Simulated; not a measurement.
Geometry (Å), basis def2-QZVPP:
```xyz
2

W      0.00000     0.00000    -0.19895
F      0.00000     0.00000     1.63582
```

Output of a run of the program:

```
Functional definition: HF
integrals: 0.45 GiB planned
864 factors; integrals over basis functions are off by at most 1.2e-3 eV
mean field: 0.35 GiB planned
mean field evaluation 1: about -4510.2835 eV, gradient 2.1e1 eV
mean field evaluation 2: about -4510.2880 eV, gradient 2.1e1 eV
mean field evaluation 4: about -4512.6578 eV, gradient 3.7e0 eV
mean field evaluation 8: about -4513.0339 eV, gradient 5.5e-1 eV
mean field evaluation 16: about -4513.0975 eV, gradient 6.1e-4 eV
mean field evaluation 32: about -4511.8553 eV, gradient 6.5e0 eV
mean field evaluation 64: about -4513.0968 eV, gradient 7.9e-2 eV
mean field evaluation 96: about -4512.3223 eV, gradient 4.5e0 eV
mean field evaluation 128: about -4512.8606 eV, gradient 7.5e-1 eV
mean field evaluation 160: about -4513.1557 eV, gradient 6.9e-1 eV
mean field evaluation 192: about -4513.1624 eV, gradient 1.5e-1 eV
mean field evaluation 224: about -4512.3887 eV, gradient 3.5e-3 eV
mean field evaluation 256: about -4513.1518 eV, gradient 1.7e-1 eV
mean field evaluation 288: about -4512.9785 eV, gradient 8.2e-1 eV
mean field evaluation 320: about -4513.1638 eV, gradient 1.7e-3 eV
mean field evaluation 352: about -4513.1638 eV, gradient 1.0e-2 eV
mean field evaluation 384: about -4513.1631 eV, gradient 8.0e-2 eV
mean field evaluation 416: about -4512.3708 eV, gradient 3.3e-2 eV
mean field evaluation 448: about -4513.1628 eV, gradient 7.0e-2 eV
mean field evaluation 480: about -4512.9939 eV, gradient 1.0e0 eV
mean field evaluation 512: about -4513.1638 eV, gradient 1.2e-3 eV
mean field evaluation 544: about -4512.9892 eV, gradient 5.8e-1 eV
mean field evaluation 576: about -4512.4342 eV, gradient 1.2e0 eV
mean field evaluation 608: about -4511.1942 eV, gradient 7.9e0 eV
mean field evaluation 640: about -4513.0914 eV, gradient 1.5e-1 eV
mean field evaluation 672: about -4512.5334 eV, gradient 4.7e-1 eV
mean field evaluation 704: about -4513.0947 eV, gradient 8.8e-2 eV
mean field evaluation 736: about -4512.8091 eV, gradient 1.3e-1 eV
mean field evaluation 768: about -4512.5506 eV, gradient 7.0e-1 eV
mean field evaluation 800: about -4511.6683 eV, gradient 1.3e0 eV
mean field evaluation 832: about -4511.4481 eV, gradient 2.1e0 eV
mean field evaluation 864: about -4511.4270 eV, gradient 2.3e0 eV
mean field evaluation 896: about -4511.6801 eV, gradient 7.8e-3 eV
mean field evaluation 928: about -4511.5762 eV, gradient 1.7e0 eV
mean field evaluation 960: about -4511.5212 eV, gradient 3.6e-1 eV
mean field evaluation 992: about -4511.2335 eV, gradient 3.0e0 eV
mean field evaluation 1024: about -4512.3158 eV, gradient 1.5e0 eV
mean field evaluation 1056: about -4512.8091 eV, gradient 3.0e-6 eV
mean field -4513.16381161 eV, -165.8557109445 hartree, gradient 6.4e-6 eV, S^2 4.431429; 24 other end points of the search recorded, 0 dependent functions left out
determinant -4513.16381161 eV, -165.8557109445 hartree, with singles and doubles -4524.15372175 eV, -166.2595826926 hartree
determinant -4513.09747975 eV, -165.8532732934 hartree, with singles and doubles -4524.16290320 eV, -166.2599201050 hartree
determinant -4512.80905148 eV, -165.8426737500 hartree, with singles and doubles -4523.85473417 eV, -166.2485951020 hartree
determinant -4512.57310407 eV, -165.8340028426 hartree, with singles and doubles -4523.78503659 eV, -166.2460337631 hartree
determinant -4512.37123073 eV, -165.8265841342 hartree, with singles and doubles -4523.42904787 eV, -166.2329514190 hartree
determinant -4511.85352695 eV, -165.8075588713 hartree, with singles and doubles -4522.81602874 eV, -166.2104233816 hartree
determinant -4511.68017766 eV, -165.8011884022 hartree, with singles and doubles -4522.80055546 eV, -166.2098547487 hartree
determinant -4511.54148169 eV, -165.7960914194 hartree, with singles and doubles -4522.50667602 eV, -166.1990548788 hartree
determinant -4511.31578088 eV, -165.7877970676 hartree, with singles and doubles -4522.30559151 eV, -166.1916651591 hartree
determinant -4511.16615080 eV, -165.7822982636 hartree, with singles and doubles -4522.15325958 eV, -166.1860670642 hartree
determinant -4513.16381161 eV, -165.8557109445 hartree, with singles and doubles -4524.11085343 eV, -166.2580073111 hartree
determinant -4513.09747975 eV, -165.8532732934 hartree, with singles and doubles -4524.13173599 eV, -166.2587747311 hartree
determinant -4512.80905148 eV, -165.8426737500 hartree, with singles and doubles -4523.84940258 eV, -166.2483991694 hartree
determinant -4512.57310407 eV, -165.8340028426 hartree, with singles and doubles -4523.67529252 eV, -166.2420007428 hartree
5 core orbitals not correlated
reference -4513.09747975 eV, -165.8532732934 hartree; 8, 5 occupied and 125, 128 virtual orbitals, 864 factors
second order -10.69222561 eV of doubles, -0.00000000 eV of singles
coupled cluster: 1.14 GiB planned
cycle   1  -11.03425868 eV  change   -2.4e-6 eV  update   5.1e-6
cycle   2  -11.03426042 eV  change   -1.7e-6 eV  update   4.3e-6
coupled cluster: 1.14 GiB planned
perturbative correction -0.51028593 eV, -0.0187526620 hartree
Total energy: -4524.64202610 eV, -166.2775275466 hartree
```

Question: Write an input that produces this run.

Answer: This is not unique; one that fits is 
Input:
```yaml
crystal:
  periodic: [false, false, false]
  atoms:
    - {symbol: W, position_ang: [-0.00000000, -0.00000000, -0.19895069]}
    - {symbol: F, position_ang: [0.00000000, 0.00000000, 1.63581682]}
basis:
  gaussian:
    orbitals: def2-QZVPP.json
magnetization: {spin_polarized: true, initial_magnetization: 3}
correlation: {method: ccsd_t, electrons: outside_noble_gas}
```
A basis named .json is the Basis Set Exchange file of that set.

The spin state was set by rule; other spins were not relaxed.

The reference determinant (-4513.0975 eV) is a saddle point of unrestricted Hartree-Fock. It is not the lowest solution found (-4513.1638 eV, <S^2> 4.43), but it gives the lowest CCSD energy of those tried. It is spin-contaminated: <S^2> is 4.23 against 3.75 for a pure quartet. Its T1 diagnostic is large, 0.069, so the single-reference CCSD(T) energy should be taken with caution.
